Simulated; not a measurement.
CH3CuOSi⁺, that is Cu(CO)(SiH3) with one electron fewer. The state is a doublet with charge 1. Geometry B3LYP-D4/def2-SVP, that of the neutral singlet; atoms count from 1.

```
atom   x (Å)   y (Å)   z (Å)
 Cu1   0.067   0.563  -0.677
  C2   0.233   1.744  -2.149
  O3   0.337   2.442  -3.032
 Si4  -0.122  -0.900   1.114
  H5  -1.542  -1.242   1.471
  H6   0.481  -0.381   2.389
  H7   0.546  -2.227   0.884
```

Q: Estimate the Mulliken populations from the PBE0/def2-TZVP orbitals of the program.

A: 
```csv
atom,charge (e),spin (α − β),d electrons
Cu1,0.15,0.49,9.84
C2,0.25,-0.02,–
O3,0.11,0.00,–
Si4,0.23,0.43,–
H5,0.09,0.04,–
H6,0.09,0.04,–
H7,0.09,0.04,–
```
Mulliken values depend strongly on the basis.

Q: Where does the spin sit?

A: Summed by element: Cu 0.49, C -0.02, O 0.00, Si 0.43, H 0.11, of 1 unpaired in all. Largest on single atoms: Cu1 0.49, Si4 0.43, H7 0.04.

Q: And the Mayer bond orders between heavy atoms (over 0.3)?

A: Cu1–C2 0.73 (1.89 Å); Cu1–Si4 0.68 (2.32 Å); C2–O3 2.52 (1.13 Å).
